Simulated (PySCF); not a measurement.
# 31P chemical shifts

Computed data (PySCF 2.14): σ from GIAO-PBE0/pcSseg-1, geometry: GFN2-xTB. Relativity neglected, single conformer, fast rotation and ring inversion assumed for equivalent nuclei, in vacuum.

Shieldings were converted by a linear fit to measured shifts: 31P: δ = 270.09 − 0.828σ (rms 18.1 ppm, 64 shifts vs H3PO4, solution or neat liquid). Occasional misses reach two or three times the rms, and more in compound classes unlike the fitted ones.

(1) Give the 31P shifts of `C#C[P@](=O)(C(C)=O)C1CC1`.

(2) Match the shifts -3.7, -58.8, -83.8, -112.7 ppm to `N#CCP`, `C=C[P@@](C)(=O)c1ccco1`, `C=CC1=C(C)[P@]1(=O)C(C)=O`, `C[C@@H]1C[P@@]1(=O)c1ccoc1`.

## Answers

(1) 
```tsv
compound	environment	δ (ppm)
C#C[P@](=O)(C(C)=O)C1CC1	phosphorus bonded to 3 C, O	-10.2
```

(2) -3.7: C=C[P@@](C)(=O)c1ccco1 (phosphorus bonded to 3 C, O); -58.8: C[C@@H]1C[P@@]1(=O)c1ccoc1 (phosphorus bonded to 3 C, O, in a 3-membered ring); -83.8: C=CC1=C(C)[P@]1(=O)C(C)=O (phosphorus bonded to 3 C, O, in a 3-membered ring); -112.7: N#CCP (phosphorus bonded to C, 2 H).

Run times: 5 timed runs behind this (PBE0/pcSseg-1 NMR shielding; inputs of 8 to 19 atoms) needed 17 s to 2.1 min of wall time each (median 59 s), on one thread of Arm Neoverse V1 or Intel Xeon Platinum 8375C (where recorded). Some hosts were shared with other jobs.
